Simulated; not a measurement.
Results of a calculation; reference values are marked as such.
Species: Ho. Configuration: [Xe] 4f11 6s2.

Code: a radial shooting solver on a logarithmic mesh with Libxc functionals. Model: Dirac Kohn-Sham, AM05, spin-unpolarised, spherical densities, point nucleus; open shells fill j = l - 1/2 first.

Energy parts (eV):
total: -343427.13
kinetic: 377867.73
electron-nucleus: -848562.00
Hartree: 134449.47
exchange-correlation: -7182.34

Orbitals (lengths in bohr, moments of r in powers of bohr; <r^-3> diverges for s and p1/2):
orbital  occ.  eigenvalue (eV)  <r^-3>       <r^4>
1s1/2       2        -55389.51       -   9.271e-07
2s1/2       2        -9260.606       -   0.0001443
2p1/2       2        -8815.330       -  0.00008855
2p3/2       4        -7959.510   11570   0.0001196
3s1/2       2        -2067.562       -    0.005514
3p1/2       2        -1872.692       -    0.004961
3p3/2       4        -1693.977    2506    0.006210
3d3/2       4        -1359.500   425.6    0.004392
3d5/2       6        -1320.418   373.7    0.004707
4s1/2       2        -407.7621       -      0.1351
4p1/2       2        -330.4472       -      0.1522
4p3/2       4        -290.2230   564.0      0.1913
4d3/2       4        -162.8891   81.78      0.2688
4d5/2       6        -155.5911   70.57      0.2898
4f5/2       6          -3.6675   10.02       4.002
4f7/2       5          -2.6911   9.540       5.124
5s1/2       2         -50.3055       -       5.089
5p1/2       2         -29.4645       -       9.021
5p3/2       4         -24.4165   69.12       12.34
5d3/2       0          -1.1329   2.306       627.1
5d5/2       0          -0.9418   1.806       827.8
6s1/2       2          -3.7430       -       571.8
6p1/2       0          -1.2526       -        2422
6p3/2       0          -1.0282   3.098        3342

The highest occupied level is 4f7/2 at -2.691 eV. Summed over all electrons, <r^2> = 76.35 bohr^2, which gives a Langevin (diamagnetic) susceptibility term of -60.5 x 10^-6 cm^3/mol.

Time and hardware: the calculation behind this took 0.19 s of wall time on one thread (processor not recorded).
